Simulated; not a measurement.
Cd3+, 45 electrons, occupied as [Kr] 4d9 (the NIST ground configuration). All-electron calculation, Dirac Kohn-Sham, PBE, spin-unpolarised, spherical densities, finite nucleus; open shells fill j = l - 1/2 first; Fermi nuclear charge, rms radius 4.6087 fm. Program: a radial shooting solver on a logarithmic mesh with Libxc functionals.

Radial electron density D(r) = 4 pi r^2 rho(r):

r (bohr),D(r) (e/bohr)
0.001547,2.913
0.001773,3.678
0.002015,4.567
0.002309,5.729
0.002624,7.064
0.002982,8.674
0.003417,10.73
0.003883,13.04
0.004449,15.94
0.005056,19.11
0.005793,22.97
0.006584,27.07
0.007483,31.57
0.008573,36.71
0.009744,41.73
0.01116,47.07
0.01269,51.81
0.01454,56.23
0.01652,59.48
0.01878,61.57
0.02151,62.30
0.02445,61.59
0.02801,59.61
0.03184,57.13
0.03648,54.70
0.04146,53.53
0.04712,54.26
0.05398,57.57
0.06135,62.80
0.07029,69.45
0.07989,74.98
0.09153,78.00
0.104,76.83
0.1182,71.77
0.1355,63.85
0.154,56.87
0.1764,52.99
0.2005,53.94
0.2297,58.44
0.261,62.51
0.2967,62.68
0.3399,56.48
0.3863,45.66
0.4426,32.76
0.503,23.28
0.5763,18.38
0.655,18.08
0.7444,19.55
0.8529,20.31
0.9694,18.95
1.111,15.54
1.262,11.55
1.446,7.567
1.644,4.634
1.868,2.602
2.14,1.276
2.432,0.5880
2.787,0.2258
3.167,0.07851
3.629,0.02090
4.124,0.004821

D(r) has 4 maxima, at r = 0.0213, 0.0945, 0.281, 0.839 bohr, and minima at 0.0425, 0.182, 0.619 bohr, inside which lie 2.05, 11.14, 29.00 electrons.

The run behind this took 0.12 s of wall time on one thread (processor not recorded).
